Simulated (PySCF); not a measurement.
One formula, C6H12Se, several structures.

PySCF, B3LYP/def2-SVPD, density fitting, gas phase; each molecule at its own PBE0-D3(BJ)/def2-SVP geometry, one conformer. Singlet excitations by full TDDFT with frozen cores, triplets by Tamm–Dancoff TDDFT and ionisation energies by ΔSCF, from the lowest of the holes tried. 

Torsions of the conformers computed, which needn't be the lowest (atom-mapped SMILES):
- `[CH2:1]=[CH:2][CH2:3][CH2:4][Se:5][CH2:6][CH3:7]`: C1–C2–C3–C4 -117°, C2–C3–C4–Se5 179°, C3–C4–Se5–C6 64°, C4–Se5–C6–C7 63°
- `[CH3:1][CH2:2][CH2:3][C@@H:4]1[CH2:5][C@@H:6]1[SeH:7]`: C1–C2–C3–C4 180°, C2–C3–C4–C5 158°, H–Se7–C6–C5 -149°
- `[CH3:1][CH2:2][CH2:3][C@@H:4]1[CH2:5][C@H:6]1[SeH:7]`: C1–C2–C3–C4 -63°, C2–C3–C4–C5 160°, H–Se7–C6–C5 -77°
- `[CH3:1][CH2:2][CH2:3][CH2:4][C:5]([CH3:6])=[Se:7]`: C1–C2–C3–C4 61°, C2–C3–C4–C5 59°, C3–C4–C5–C6 65°

The conformers of `[SeH]CC1CCCC1` aren't listed.

Reference: `C=CCC[Se]CC`, with HOMO energy -5.84 eV, LUMO energy -0.29 eV, lowest singlet excitation 4.61 eV, lowest triplet excitation 4.22 eV, mean polarisability 107.1 au and vertical ionisation energy 8.03 eV.

Changes against it:

| molecule | Δ electronic energy (kcal/mol) | Δ HOMO energy (eV) | Δ LUMO energy (eV) | Δ lowest singlet excitation (eV) | Δ lowest triplet excitation (eV) | Δ mean polarisability (au) | Δ vertical ionisation energy (eV) |
| --- | --- | --- | --- | --- | --- | --- | --- |
| CCC[C@@H]1C[C@H]1[SeH] | +2.7 | -0.41 | +0.10 | +0.22 | +0.19 | -6.6 | +0.55 |
| CCCCC(C)=[Se] | -6.7 | +0.08 | -2.10 | -2.49 | -2.52 | -2.6 | 0.00 |

Rows whose labels were lost:

```
row  Δ electronic energy (kcal/mol)  Δ HOMO energy (eV)  Δ LUMO energy (eV)  Δ lowest singlet excitation (eV)  Δ lowest triplet excitation (eV)  Δ mean polarisability (au)  Δ vertical ionisation energy (eV)
  P                            +2.9               -0.40               +0.13                             +0.25                             +0.22                        -7.0                              +0.50
  Q                           -15.4               -0.39               +0.10                             +0.24                             +0.22                        -9.2                              +0.58
```

Problem. Which row belongs to which of `[SeH]CC1CCCC1` and `CCC[C@@H]1C[C@@H]1[SeH]`?

Solution. P = `CCC[C@@H]1C[C@@H]1[SeH]` and Q = `[SeH]CC1CCCC1`. P and Q are told apart most clearly by the electronic energy (+2.9 against -15.4 kcal/mol); P comes close to the labelled row of `CCC[C@@H]1C[C@H]1[SeH]` in every column.

Timing: 5 timed runs behind this (TDDFT B3LYP/def2-SVPD; inputs of 19 atoms) took 1.9 to 2.6 min of wall time each (median 2.1 min), on one thread (processor not recorded).
